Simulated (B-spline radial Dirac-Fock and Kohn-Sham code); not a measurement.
X-ray scattering factor of Ru⁴³⁺

System: the Ru⁴³⁺ ion in the configuration 1s1.

Method: configuration-average Dirac-Fock orbitals. Computed with a radial B-spline solver. f₀ is the Fourier transform of the spherical electron density, S the Waller-Hartree incoherent function, and s = sin θ/λ. The electron scattering factor follows from the Mott-Bethe formula f_e = 0.023934 Å⁻¹·(Z − f₀)/s².

| s (Å⁻¹) | f₀ | S | f_e (Å) |
| --- | --- | --- | --- |
| 0 | 1.000 | 0.000 | – |
| 0.06 | 1.000 | 0.000 | 285.879 |
| 0.08 | 1.000 | 0.000 | 160.807 |
| 0.09 | 1.000 | 0.000 | 127.057 |
| 0.12 | 1.000 | 0.000 | 71.470 |
| 0.14 | 1.000 | 0.000 | 52.509 |
| 0.18 | 1.000 | 0.001 | 31.765 |
| 0.22 | 0.999 | 0.001 | 21.264 |
| 0.27 | 0.999 | 0.002 | 14.118 |
| 0.33 | 0.999 | 0.002 | 9.451 |
| 0.41 | 0.998 | 0.004 | 6.123 |
| 0.51 | 0.997 | 0.006 | 3.957 |
| 0.63 | 0.996 | 0.008 | 2.593 |
| 0.78 | 0.994 | 0.013 | 1.692 |
| 0.96 | 0.990 | 0.020 | 1.117 |
| 1.18 | 0.985 | 0.029 | 0.739 |
| 1.46 | 0.978 | 0.044 | 0.483 |
| 1.81 | 0.966 | 0.067 | 0.314 |
| 2.23 | 0.949 | 0.100 | 0.207 |
| 2.75 | 0.924 | 0.147 | 0.136 |
| 3.4 | 0.887 | 0.213 | 0.089 |
| 4.19 | 0.836 | 0.301 | 0.059 |
| 5.18 | 0.765 | 0.415 | 0.039 |

f₀ starts at the number of electrons, 1. The sum of ⟨r²⟩ over the electrons is 0.001455 bohr². For an ion f_e diverges as s goes to zero, because of the net charge.
